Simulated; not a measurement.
The numbers below are computed, except where a source is named.
Task: Spin polarisation of the 7s1 shell in Rf3+. Start: [Rn] 5f14 7s(up 0.5, down 0.5); electrons of 7s are moved from spin down to spin up, other shells keep equal spins. Code: a radial shooting solver on a logarithmic mesh with Libxc functionals. Model: scalar-relativistic Kohn-Sham, PBE, spin-polarised, spherical densities, finite nucleus; Fermi nuclear charge, rms radius of each element as measured or else 0.836 A^(1/3) + 0.57 fm. Estimate the energy gained and the exchange splitting at a moment of 1 Bohr magnetons.

Result: At moment 1 the spin-polarisation energy is -0.226 eV and the 7s exchange splitting 1.034 eV, that is 1.034 eV per Bohr magneton; E = -I m^2/4 would give I = 0.903 eV.

Two timed runs behind this took 0.46 s of wall time each, on one thread (processor not recorded).
